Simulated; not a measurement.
Problem. Coulomb parameter of the 4d shell of the technetium ion Tc+ in the model configuration [Kr] 4d5 5s1, as a second difference U = [E(n + 1) + E(n - 1) - 2 E(n)] / (1)^2 with all orbitals relaxed. "Bare": the charge of the atom changes with n. "Screened": the 5s shell takes up the change at fixed total charge, which measures U(4d,4d) + U(5s,5s) - 2 U(4d,5s). Calculated with a radial shooting solver on a logarithmic mesh with Libxc functionals: Dirac Kohn-Sham, PBE, spin-unpolarised, spherical densities, point nucleus; open shells are shared between the two j in proportion to 2j + 1. Estimate both.

Solution. U(bare) = 10.651 eV, U(screened by 5s) = 1.500 eV.

Timing: 5 timed runs behind this needed 0.13 to 0.14 s of wall time each (median 0.14 s), on one thread (processor not recorded).
